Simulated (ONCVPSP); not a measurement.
**Pseudopotential generation for Po: ONCV, LDA (Perdew-Wang 92), scalar-relativistic.**

```
Element                 : Po
Generator               : ONCVPSP 4.0.1
Type                    : optimised norm-conserving Vanderbilt (ONCV)
Functional              : LDA (Perdew-Wang 92)
Relativity              : scalar-relativistic
Frozen core             : [Kr] 4d10 4f14
Valence charge          : 24
Reference configuration : 5s2 5p6 5d10 6s2 6p3.5 (charge +0.5)
Partial waves           : 5s+6s: rc 1.35 bohr, ncon 4, nbas 8, qcut 6.7 1/bohr, 2 projectors; 5p+6p: rc 1.65 bohr, ncon 4, nbas 7, qcut 9.7 1/bohr, 2 projectors; 5d: rc 1.70 bohr, ncon 3, nbas 8, qcut 8.8 1/bohr, 2 projectors, debl 2.4 Ha; f scattering state at 0.12 Ha: rc 1.55 bohr, ncon 4, nbas 8, qcut 7.4 1/bohr, 2 projectors, debl 2 Ha
Local potential         : polynomial inside 1.35 bohr (lpopt 5, dvloc0 1 Ha)
Core correction         : none
```

**Question.** Does the generator finish with these settings?

**Answer.** Yes, a potential is produced and its reference levels are reproduced.

**Question.** Estimate the cutoffs (Ha) at which the residual kinetic energy of the hardest occupied pseudo-wave falls to 1 and 0.1 mHa per electron.

**Answer.** 37 Ha and 113 Ha.

**Question.** What does a ghost test show?

**Answer.** No bound ghost flagged; no localised positive-energy state flagged.

**Question.** Which valence shell sets the plane-wave cutoff?

**Answer.** 6s: 37 Ha for 1 mHa per electron, against 27 Ha for 5d.

**Question.** Tests: 5s2 5p6 5d10 6s2 6p4; 5s2 5p6 5d10 6s2 6p3; 5s2 5p6 5d10 6s2 6p2; 5s1 5p6 5d10 6s2 6p4. Which has the largest error in its energy relative to the reference configuration, and how large is it?

**Answer.** 5s1 5p6 5d10 6s2 6p4, with -653 meV (all-electron minus pseudo) on +176.73 eV.

Time and hardware: the ONCVPSP run behind this needed 4.4 s of wall time on one thread (processor not recorded).
